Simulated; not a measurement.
`C[Se][SiH2]O` → `O[SiH]` + `C[SeH]`  (silylene formation by 1,1-elimination)

Calculated with an electronic-structure code (gas phase, PBE0-D4/def2-TZVP geometries, no zero-point term in ΔE). CCSD(T)/CBS is the MP2 limit (def2-TZVPP, def2-QZVPP) plus CCSD(T) − MP2 in def2-TZVPP, frozen cores. This one scheme is used for every species. Functionals use def2-TZVPP. B3LYP here is the variant with VWN-RPA as its local correlation; programs differ in this. For Se outer-core shells are correlated without core-valence functions, which leaves a few kJ/mol of doubt a bond. Scalar relativity is left out up to krypton. Each species was taken in one conformer, which may not be the lowest.

`C[Se][SiH2]O`:

Z-matrix (Å, degrees):
```
C
Se 1 1.959
H 1 1.088 2 109.8
H 1 1.088 2 110.2 3 -122.4
H 1 1.088 2 106.5 3 118.7
Si 2 2.251 1 96.6 3 59.9
O 6 1.649 2 110.4 1 -62.2
H 6 1.484 2 105.3 1 176.8
H 6 1.490 2 111.0 1 57.4
H 7 0.958 6 116.6 2 140.6
```

`O[SiH]`:

Cartesian coordinates in Å:
```
O -0.619 0.428 -0.193
Si 0.880 -0.232 0.060
H -0.605 1.264 -0.668
H 0.344 -1.461 0.801
```

`C[SeH]`:

```xyz
6

C     0.259   -0.246   -0.413
Se   -0.872    1.114    0.404
H     1.262   -0.212    0.006
H     0.303   -0.001   -1.474
H    -0.180   -1.233   -0.290
H    -0.770    0.578    1.767
```

CCSD(T)/CBS gives +251.1 kJ/mol.

Question: Another level gave +250.7 kJ/mol. Which?
A. B3LYP-D4/def2-TZVPP
B. B3LYP/def2-TZVPP
C. HF/def2-TZVPP
D. PBE0/def2-TZVPP

Answer: D. PBE0 250.7, HF/def2-TZVPP 236.8, B3LYP-D4 241.1, B3LYP 224.8 kJ/mol.

Largest T1 diagnostic among the species: 0.016.

In def2-TZVPP, CCSD(T) changes the Hartree–Fock value by +3.7 kJ/mol (the triples alone add +2.5 kJ/mol) and MP2 changes it by +25.3 kJ/mol. The D4 term adds +16.3 kJ/mol with B3LYP and +8.9 kJ/mol with PBE0; it sums over pairs of atoms, weighted by their polarisabilities, and B3LYP, whose exchange is more repulsive, gets the larger term. From PBE to PBE0 (25 % exact exchange), in def2-TZVPP and without D4, ΔE moves by +15.3 kJ/mol.

CCSD(T)/CBS has its own doubt, a few kJ/mol and more with outer-core shells, so smaller differences from it don't rank the levels.

Wall times of runs on species here (4 to 10 atoms): PBE0-D4/def2-TZVPP single point (3 runs), 0.3 to 2.5 s each on 2 to 4 threads; B3LYP-D4/def2-TZVPP single point (3 runs), 0.4 to 3.7 s each on 2 to 4 threads; CCSD(T)/def2-QZVPP single point, 8.5 s on 4 threads; MP2/def2-QZVPP single point (2 runs), 9.5 to 17 s each on 2 to 4 threads; CCSD(T)/def2-TZVPP single point (3 runs), 1 s to 2 min each on 2 to 4 threads; PBE0-D4/def2-TZVP vibrational analysis (2 runs), 6 to 43 s each on 2 to 4 threads. The processor was Arm Neoverse V2 (where recorded). Some hosts were shared, and the program was a development build.
